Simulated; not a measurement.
A set of 12 reactions (hydrolysis), with CCSD(T)/CBS values in kJ/mol:

```json
{"reaction": "`FC(S)=[Se]` + H₂O → `OC(S)=[Se]` + H–F", "ΔE": "-49.9"}
{"reaction": "`CN[SiH](C)O` + H₂O → `CN[SiH](O)O` + CH₄", "ΔE": "-115.7"}
{"reaction": "`CCCCC(C)C` + H₂O → `CCCCO` + `CCC`", "ΔE": "55.3"}
{"reaction": "`B[SiH2]C(F)Cl` + H₂O → `O[SiH2]C(F)Cl` + BH₃", "ΔE": "-108.9"}
{"reaction": "`[CH3][Sn]([OH])([OH])[OH]` + H₂O → `[OH][Sn]([OH])([OH])[OH]` + CH₄", "ΔE": "-27.4"}
{"reaction": "`CC(F)S[SiH3]` + H₂O → `OC(F)S[SiH3]` + CH₄", "ΔE": "13.0"}
{"reaction": "`BSC(O)OC` + H₂O → `BSC(O)O` + CH₃OH", "ΔE": "20.3"}
{"reaction": "`OC[SiH](F)CF` + H₂O → `OC[SiH](O)F` + `CF`", "ΔE": "-131.9"}
{"reaction": "`[OH][SnH]([Cl])[SiH2]F` + H₂O → `[OH][SnH]([OH])[Cl]` + `F[SiH3]`", "ΔE": "-11.4"}
{"reaction": "`[OH][Sc]([F])[Cl]` + H₂O → `[OH][Sc]([OH])[F]` + HCl", "ΔE": "47.9"}
{"reaction": "`[BH2][GeH2][F]` + H₂O → `[OH][GeH2][F]` + BH₃", "ΔE": "-43.9"}
{"reaction": "`[OH][Hf]([F])([Cl])[SeH]` + H₂O → `[OH][Hf]([OH])([F])[Cl]` + H₂Se", "ΔE": "-27.5"}
```

Isolated molecules relaxed with PBE0-D4/def2-TZVP; ΔE leaves out vibrations. CCSD(T)/CBS is the MP2 limit (def2-TZVPP, def2-QZVPP) plus CCSD(T) − MP2 in def2-TZVPP, frozen cores. This one scheme is used for every species. Functionals use def2-TZVPP. B3LYP here is the variant with VWN-RPA as its local correlation; programs differ in this. Elements past krypton have def2 core potentials. For Ge, Hf, Sc, Se, Sn outer-core shells are correlated without core-valence functions, which leaves a few kJ/mol of doubt a bond. Scalar relativity is left out up to krypton. One conformer a species, not always the lowest.

Task: Give the mean, mean absolute and largest difference (level minus CCSD(T)/CBS, kJ/mol) for: r2SCAN-D4, PBE0-D4, B3LYP-D4, ωB97X-V, B2PLYP, PBE, HF/def2-TZVPP, MP2/def2-TZVPP, CCSD/def2-TZVPP, CCSD(T)/def2-TZVPP, MP2/def2-QZVPP, HF/CBS(def2), MP2/CBS(def2), CCSD/CBS(def2). (Estimate.)

Result: Computed: 
```csv
level,mean,mean absolute,largest
r2SCAN-D4,-3.8,5.5,-15.8
PBE0-D4,1.9,6.0,13.9
B3LYP-D4,-4.1,5.6,-14.5
ωB97X-V,-5.1,5.5,-12.8
B2PLYP,-7.3,7.9,-16.4
PBE,0.2,9.3,-20.9
HF/def2-TZVPP,-15.4,17.3,-31.0
MP2/def2-TZVPP,-3.0,4.3,-12.9
CCSD/def2-TZVPP,-4.1,4.1,-7.2
CCSD(T)/def2-TZVPP,-2.9,2.9,-6.6
MP2/def2-QZVPP,-1.4,4.0,-9.4
HF/CBS(def2),-15.5,17.6,-30.4
MP2/CBS(def2),-0.1,3.8,-8.4
CCSD/CBS(def2),-1.2,1.4,-3.7
```

The largest T1 diagnostic in the set is 0.017, for `OC(S)=[Se]` (customary mark 0.02).

CCSD(T)/CBS is a level of theory with its own doubt, and the functionals carry their triple-zeta basis error, so these figures describe this set and don't rank the functionals.

Wall-clock times of runs on species here (2 to 23 atoms): PBE0-D4/def2-TZVPP single point (34 runs), 0.15 to 12 s each on 2 to 4 threads, plus one NVIDIA H100 GPU for 2 of the runs; CCSD(T)/def2-QZVPP single point (10 runs), 0.75 to 87 s each on 2 threads, plus one NVIDIA H100 GPU for one of the runs; MP2/def2-QZVPP single point (24 runs), 4.6 to 70 s each on 2 to 4 threads, plus one NVIDIA H100 GPU for 3 of the runs; CCSD(T)/def2-TZVPP single point (34 runs), 0.25 s to 16 min each on 2 to 4 threads, plus one NVIDIA H100 GPU for 4 of the runs. They ran on various AMD EPYC, Arm Neoverse and Intel Xeon processors (where recorded). Some hosts and some GPUs were shared with other jobs. The program was a development build.
